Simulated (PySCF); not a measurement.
Isomers of C5H7ClF2O2, mass 172.010 u with the commonest isotopes. The calculation used PBE0/pcSseg-1 in PySCF (dipole) on a GFN2-xTB geometry, gas phase. One conformer each, none proved a minimum here; rigid rotors.

Question: Order these by rotational constant A, largest first.
A. `[CH3:1][C@@H:2]([Cl:3])[C@H:4]([C:5](=[O:6])[OH:7])[CH:8]([F:9])[F:10]` with C1–C2–C4–C5 -71°, C2–C4–C5–O6 -94°, C4–C5–O7–H 180°, C2–C4–C8–F9 -171°
B. `[CH3:1][O:2][CH2:3][C:4](=[O:5])[C@@H:6]([F:7])[C@@H:8]([F:9])[Cl:10]` with C1–O2–C3–C4 -171°, O2–C3–C4–O5 -138°, C3–C4–C6–F7 36°, C4–C6–C8–F9 160°
C. `[F:1][C:2]([F:3])([Cl:4])[CH:5]1[O:6][CH2:7][CH2:8][CH2:9][O:10]1` with F1–C2–C5–O6 -62°, C2–C5–O6–C7 -82°, C5–O6–C7–C8 -50°, O6–C7–C8–C9 54°, C7–C8–C9–O10 -56°

Answer: B (2038 MHz), C (1985 MHz), A (1252 MHz).

Question: Order these by out-of-plane moment Σ m c² = (Ia + Ib − Ic)/2, largest first.
A. `[F:1][C:2]([F:3])([Cl:4])[CH:5]1[O:6][CH2:7][CH2:8][CH2:9][O:10]1` with F1–C2–C5–O6 -62°, C2–C5–O6–C7 -82°, C5–O6–C7–C8 -50°, O6–C7–C8–C9 54°, C7–C8–C9–O10 -56°
B. `[CH3:1][O:2][CH2:3][C:4](=[O:5])[C@@H:6]([F:7])[C@@H:8]([F:9])[Cl:10]` with C1–O2–C3–C4 -171°, O2–C3–C4–O5 -138°, C3–C4–C6–F7 36°, C4–C6–C8–F9 160°
C. `[CH3:1][C@@H:2]([Cl:3])[C@H:4]([C:5](=[O:6])[OH:7])[CH:8]([F:9])[F:10]` with C1–C2–C4–C5 -71°, C2–C4–C5–O6 -94°, C4–C5–O7–H 180°, C2–C4–C8–F9 -171°

Answer: C (129.96 u·Å²), B (92.91 u·Å²), A (78.83 u·Å²).

Question: Order these by radius of gyration √(Σ m r²/M), largest first.
A. `[F:1][C:2]([F:3])([Cl:4])[CH:5]1[O:6][CH2:7][CH2:8][CH2:9][O:10]1` with F1–C2–C5–O6 -62°, C2–C5–O6–C7 -82°, C5–O6–C7–C8 -50°, O6–C7–C8–C9 54°, C7–C8–C9–O10 -56°
B. `[CH3:1][O:2][CH2:3][C:4](=[O:5])[C@@H:6]([F:7])[C@@H:8]([F:9])[Cl:10]` with C1–O2–C3–C4 -171°, O2–C3–C4–O5 -138°, C3–C4–C6–F7 36°, C4–C6–C8–F9 160°
C. `[CH3:1][C@@H:2]([Cl:3])[C@H:4]([C:5](=[O:6])[OH:7])[CH:8]([F:9])[F:10]` with C1–C2–C4–C5 -71°, C2–C4–C5–O6 -94°, C4–C5–O7–H 180°, C2–C4–C8–F9 -171°

Answer: B (2.385 Å), C (2.143 Å), A (2.047 Å).

```tsv
SMILES	point group	Ia (u·Å²)	Ib (u·Å²)	Ic (u·Å²)	κ	μa (D)	μb (D)	μc (D)
COCC(=O)[C@@H](F)[C@@H](F)Cl	C1	247.97	823.00	885.15	-0.94	3.48	0.09	0.05
C[C@@H](Cl)[C@H](C(=O)O)C(F)F	C1	403.60	515.95	659.63	-0.12	1.83	1.04	2.66
FC(F)(Cl)C1OCCCO1	C1	254.63	545.12	642.09	-0.77	2.72	0.67	1.03
```

Timing: 3 timed runs behind this (PBE0/pcSseg-1 NMR shielding; inputs of 17 atoms) took 38 to 54 s of wall time each, on one thread of Arm Neoverse V1 or Arm Neoverse V2 (where recorded). Some hosts were shared with other jobs.
